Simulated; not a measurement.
Isolated molecules relaxed with PBE0-D4/def2-TZVP; ΔE leaves out vibrations. CBS: MP2 limit from def2 TZ/QZ plus the TZ coupled-cluster correction, frozen cores. This one scheme is used for every species. DFT in def2-TZVPP. One conformer a species, not always the lowest.

Reaction (ligand exchange at the Si–N bond): `BN(C)[SiH2][SiH3]` + `OBO` → `OBO[SiH2][SiH3]` + `BNC`

```json
{"level": "PBE0-D4", "ΔE (eV)": "-0.46"}
{"level": "ωB97X-V", "ΔE (eV)": "-0.50"}
{"level": "ωB97M-V", "ΔE (eV)": "-0.48"}
{"level": "B2PLYP", "ΔE (eV)": "-0.54"}
{"level": "CCSD/def2-TZVPP", "ΔE (eV)": "-0.50"}
{"level": "MP2/def2-QZVPP", "ΔE (eV)": "-0.44"}
{"level": "HF/CBS(def2)", "ΔE (eV)": "-0.68"}
{"level": "MP2/CBS(def2)", "ΔE (eV)": "-0.44"}
```

**Question.** What does CCSD(T)/CBS give? (Estimate.)

**Answer.** The calculation gave: -0.47 eV. The listed levels differ from it by 0.01, -0.03, -0.01, -0.07, -0.03, 0.03, -0.21, 0.03 eV.

Largest T1 diagnostic among the species: 0.013.

In def2-TZVPP, CCSD(T) changes the Hartree–Fock value by +0.21 eV (the triples alone add +0.03 eV) and MP2 changes it by +0.23 eV. The D4 term adds +0.08 eV with B3LYP and +0.04 eV with PBE0; it sums over pairs of atoms, weighted by their polarisabilities, and B3LYP, whose exchange is more repulsive, gets the larger term.

B3LYP here is the variant with VWN-RPA as its local correlation; programs differ in this.

CCSD(T)/CBS has its own doubt, a few kJ/mol and more with outer-core shells, so smaller differences from it don't rank the levels.

Wall times of runs on species here (6 to 15 atoms): PBE0-D4/def2-TZVPP single point (4 runs), 0.85 to 4.9 s each on 2 to 4 threads; wB97M-V/def2-TZVPP single point (4 runs), 3 to 18 s each on 2 to 4 threads; MP2/def2-QZVPP single point (3 runs), 4.6 to 40 s each on 4 threads; PBE0-D4/def2-TZVP vibrational analysis (3 runs), 28 s to 4.5 min each on 4 threads. They ran on various AMD EPYC, Arm Neoverse and Intel Xeon processors. The hosts were shared with other jobs. The program was a development build.
